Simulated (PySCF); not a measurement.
C$_{2}$H$_{3}$F$_{3}$Si$_{2}$ (SMILES F[Si](F)(F)C#C[SiH3]), singlet, at a GFN2-xTB geometry, atoms displaced at random by about 0.08 Å a coordinate.

PySCF was given this input:
```python
from pyscf import gto, scf, dft

mol = gto.M(
    atom='''
Si    3.527036   -0.429680    0.047072
C     1.576608   -0.358681   -0.030459
C     0.388208   -0.078898   -0.017944
Si   -1.339631    0.193688    0.040294
F    -1.951356    1.619104    0.041790
F    -2.089806   -0.551300    1.116088
F    -2.129256   -0.490602   -1.303489
H     3.776380   -1.857601   -0.083631
H     3.869388    0.511211   -1.167851
H     4.049088    0.073049    1.399691
''',
    basis='sto-3g',
    charge=0,
    spin=0,
    verbose=3,
)

mf = dft.RKS(mol)
mf.xc = 'b3lyp'
mf.kernel()
g = mf.nuc_grad_method()
grad = g.kernel()
```

Task: What does this run give for the HOMO-LUMO gap, total energy, Mulliken (on the basis functions themselves) charges in atom order, nuclear repulsion energy, number of basis functions, dipole moment?

Result: 
The HOMO-LUMO gap is 7.52 eV and the total energy comes out as -944.4701 Eh. The Mulliken (on the basis functions themselves) charges in atom order comes out as Si1 0.60, C2 -0.21, C3 -0.32, Si4 1.05, F5 -0.27, F6 -0.28, F7 -0.27, H8 -0.10, H9 -0.09, H10 -0.10 and the nuclear repulsion energy is 411.3449 Eh. The number of basis functions is 46 and the dipole moment is 3.48 D.
